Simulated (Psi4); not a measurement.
The Psi4 input:
```
memory 2 GB

molecule mol {
1 1
C    -0.587223   -1.342331   -0.016655
C     0.724839   -1.115559   -0.214029
Si    1.004106    0.745844   -0.102624
C    -0.829713    1.037659    0.224748
C    -1.438904   -0.162664    0.223734
H    -1.031313   -2.325599   -0.026554
H     1.442158   -1.897727   -0.398608
H     2.163140    1.606766   -0.221082
H    -1.348344    1.967412    0.389020
H    -2.497121   -0.295300    0.387175
}

set {
  basis sto-3g
  reference rhf
  puream false
}

energy('ccsd(t)')
print_variables()
```

Q: Estimate the nuclear repulsion energy that CCSD(T)/STO-3G (Psi4 1.11) returns for this input.

A: 190.8955 Eh

Q: What is the computed coupled-cluster correlation energy (without the perturbative part) (CCSD(T)/STO-3G)?

A: -0.3457 Eh

Q: Estimate the number of basis functions that CCSD(T)/STO-3G returns for this input.

A: 34

Q: What is the computed total energy (CCSD(T)/STO-3G)?

A: -438.2112 Eh
